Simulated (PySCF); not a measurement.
Species: C8H7BrO.
Numbering: `[CH3:1][c:2]1[cH:3][cH:4][cH:5][cH:6][c:7]1[C:8](=[O:9])[Br:10]` (hydrogens: H11, H12, H13 on C1; H14 on C3; H15 on C4; H16 on C5; H17 on C6)

Structure used (PBE0-D3(BJ)/def2-SVP), in Å, numbered top down from 1:
```xyz
17
C8H7BrO angstrom
C     -1.6299   -1.4039    0.3502
C     -0.3586   -0.6304    0.1746
C      0.8594   -1.2736    0.4208
C      2.0812   -0.6223    0.2833
C      2.1191    0.7124   -0.1135
C      0.9290    1.3779   -0.3688
C     -0.3074    0.7302   -0.2308
C     -1.5786    1.4408   -0.4925
O     -2.6773    1.0186   -0.3518
Br    -1.4091    3.3016   -1.1627
H     -1.4040   -2.4433    0.6240
H     -2.2653   -0.9624    1.1320
H     -2.2389   -1.4016   -0.5651
H      0.8403   -2.3216    0.7300
H      3.0088   -1.1627    0.4869
H      3.0713    1.2346   -0.2244
H      0.9421    2.4224   -0.6808
```

All values: PBE0/pcSseg-1 (PySCF, non-relativistic), on one gas-phase PBE0-D3(BJ)/def2-SVP geometry that isn't relaxed in the solvent. The solvent is an IEF-PCM continuum (Bondi radii, 1.10 Å for H, scaled by 1.2). Only the electrostatic response of the medium enters. Spin–orbit coupling is left out although an atom past zinc is present.

Gas phase at PBE0/pcSseg-1: HOMO -7.71 eV, LUMO -2.19 eV, dipole 3.85 D.

What does the continuum do to the energy, the frontier levels and the dipole at PBE0/pcSseg-1 in cyclohexane and chloroform?

```
    solvent      ε  E(solvent) − E(gas) (kcal/mol)  polarisation term (kcal/mol)  distortion of the solute (kcal/mol)  HOMO (eV)  LUMO (eV)  dipole (D)
cyclohexane  2.017                           -1.79                         -1.91                                 0.12      -7.62      -2.17        4.34
 chloroform  4.711                           -3.28                         -3.67                                 0.39      -7.57      -2.16        4.74
```

Polarisation term: ½ Σ q·V over the induced surface charges. Distortion: the rise of the solute's own energy as its density leaves the gas-phase optimum. From cyclohexane to chloroform the lowering changes by a factor 1.83, Onsager's factor (ε − 1)/(2ε + 1) by 1.76 and ε itself by 2.3.

Which radius a makes the point-dipole formula ΔE = −[(ε − 1)/(2ε + 1)]·μ²/a³ give the value in chloroform, with the gas-phase dipole?

μ = 1.516 au and |ΔE| = 0.00523 Eh give a = 2.85 Å; the farthest nucleus lies 3.77 Å from the centroid of the nuclei, so such a sphere wouldn't even hold the nuclei. The formula assumes a rigid point dipole at the centre of a sphere.

Give the dipole vector in the frame of the coordinates (D, pointing from negative to positive charge), gas and chloroform.

Gas (2.98, -2.29, 0.82), solvent (3.68, -2.81, 1.01). Its length changes by +23 % and its direction by less than 1°.

Which Hirshfeld charges (PBE0/pcSseg-1) respond most in chloroform (means over atoms taken as equivalent)?

```
      atoms                  environment  gas (e)  solvent (e)  change
         O9              carbonyl oxygen   -0.169       -0.183  -0.014
       Br10          bromine bonded to C   -0.065       -0.078  -0.013
        H15            aromatic hydrogen   +0.059       +0.067  +0.008
        H14            aromatic hydrogen   +0.053       +0.060  +0.007
        H16            aromatic hydrogen   +0.058       +0.064  +0.006
         C7  substituted aromatic carbon   -0.025       -0.029  -0.004
         C4           aromatic CH carbon   -0.028       -0.025  +0.003
         C6           aromatic CH carbon   -0.041       -0.043  -0.002
        H17            aromatic hydrogen   +0.034       +0.036  +0.002
H11/H12/H13              methyl hydrogen   +0.046       +0.048  +0.002
         C8           acyl halide carbon   +0.166       +0.167  +0.001
         C3           aromatic CH carbon   -0.048       -0.047  +0.001
```

Which Mayer bond orders change most in chloroform?

```tsv
bond	length (Å)	gas	solvent	change
C6–C7	1.403	1.377	1.364	-0.013
C7–C8	1.480	0.945	0.956	+0.011
C8–Br10	1.985	0.956	0.947	-0.009
C8–O9	1.185	2.026	2.017	-0.009
C7–C2	1.421	1.287	1.279	-0.008
C4–C5	1.393	1.407	1.402	-0.005
C5–C6	1.387	1.459	1.464	+0.005
C1–H11	1.098	0.942	0.939	-0.003
```

How do the nuclear quadrupole coupling constants eQVzz/h respond in chloroform?

| nucleus | Q (barn) | gas (MHz) | solvent (MHz) | η gas | η solvent |
| --- | --- | --- | --- | --- | --- |
| 17O at O9 | -0.0256 | 8.89 | 8.74 | 0.42 | 0.38 |
| 79Br at Br10 | 0.313 | 474.30 | 466.49 | 0.21 | 0.21 |

Cost: 3 timed runs behind this (PBE0/pcSseg-1 NMR shielding; inputs of 17 atoms) took 53 to 56 s of wall time each, on one thread of Arm Neoverse V2. The hosts were shared, so the times are rough.
